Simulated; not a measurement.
All-electron atom: Dy2+ in [Xe] 4f10.

Calculated with a radial shooting solver on a logarithmic mesh with Libxc functionals: scalar-relativistic Kohn-Sham, PBE, spin-polarised, spherical densities, finite nucleus; open shells are filled with parallel spins first (spin-orbit coupling, left out, can overturn this in heavy ions); Fermi nuclear charge, rms radius 5.2218 fm.

Energy parts (eV):
| part | energy |
|---|---|
| total | -330771.43 |
| kinetic | 356791.18 |
| electron-nucleus | -808534.64 |
| Hartree | 128123.68 |
| exchange-correlation | -7151.65 |

Orbitals (lengths in bohr, moments of r in powers of bohr; <r^-3> diverges for s and p1/2; r(90%) holds 90 % of the orbital's charge):
| orbital | occ. | eigenvalue (eV) | <1/r> | r(90%) | <r^-3> | <r^2> |
|---|---|---|---|---|---|---|
| 1s up | 1 | -53664.44 | 74.55 | 0.0382 | - | 0.0006095 |
| 1s down | 1 | -53664.44 | 74.55 | 0.0382 | - | 0.0006095 |
| 2s up | 1 | -8948.127 | 17.33 | 0.139 | - | 0.009521 |
| 2s down | 1 | -8948.094 | 17.33 | 0.139 | - | 0.009521 |
| 2p up | 3 | -7941.929 | 16.09 | 0.129 | 12810 | 0.007707 |
| 2p down | 3 | -7941.905 | 16.09 | 0.129 | 12810 | 0.007707 |
| 3s up | 1 | -2003.041 | 6.374 | 0.344 | - | 0.06288 |
| 3s down | 1 | -2001.487 | 6.378 | 0.344 | - | 0.06282 |
| 3p up | 3 | -1694.056 | 5.975 | 0.349 | 2723 | 0.06316 |
| 3p down | 3 | -1692.507 | 5.978 | 0.349 | 2726 | 0.06309 |
| 3d up | 5 | -1296.379 | 5.667 | 0.330 | 364.5 | 0.05287 |
| 3d down | 5 | -1295.196 | 5.670 | 0.330 | 365.0 | 0.05278 |
| 4s up | 1 | -408.6474 | 2.688 | 0.761 | - | 0.3171 |
| 4s down | 1 | -405.1941 | 2.687 | 0.761 | - | 0.3171 |
| 4p up | 3 | -306.9242 | 2.465 | 0.817 | 610.1 | 0.3589 |
| 4p down | 3 | -303.5079 | 2.464 | 0.817 | 609.4 | 0.3591 |
| 4d up | 5 | -168.3488 | 2.173 | 0.917 | 68.35 | 0.4316 |
| 4d down | 5 | -164.9754 | 2.171 | 0.918 | 68.18 | 0.4327 |
| 5s up | 1 | -63.7753 | 1.023 | 1.87 | - | 1.887 |
| 5s down | 1 | -62.0469 | 1.011 | 1.89 | - | 1.924 |
| 5p up | 3 | -39.9403 | 0.8541 | 2.24 | 78.43 | 2.646 |
| 5p down | 3 | -38.6920 | 0.8410 | 2.28 | 75.20 | 2.718 |
| 4f up | 7 | -18.3106 | 1.571 | 1.49 | 9.127 | 0.9797 |
| 4f down | 3 | -15.3806 | 1.536 | 1.58 | 8.796 | 1.100 |
| 6s up | 0 | -14.6103 | 0.3749 | 4.82 | - | 12.65 |
| 6s down | 0 | -14.3879 | 0.3707 | 4.87 | - | 12.95 |
| 5d up | 0 | -13.7615 | 0.5252 | 3.79 | 3.542 | 6.997 |
| 5d down | 0 | -13.3107 | 0.5104 | 3.90 | 3.253 | 7.368 |

The highest occupied level is 4f down at -15.381 eV. Spin moment in Bohr magnetons: 4. The spin density at the nucleus is 1.00 e/bohr^3 (1s 0.01, 2s -0.66, 3s -10.73, 4s 2.09, 5s 10.30). The density falls to 0.001 e/bohr^3 at r = 3.40 bohr. The electron density at the nucleus is 7.776e+05 e/bohr^3 (large components only). Summed over all electrons, <r^2> = 38.27 bohr^2, which gives a Langevin (diamagnetic) susceptibility term of -30.3 x 10^-6 cm^3/mol.

Cost: the run behind this took 0.3 s of wall time on one thread (processor not recorded).
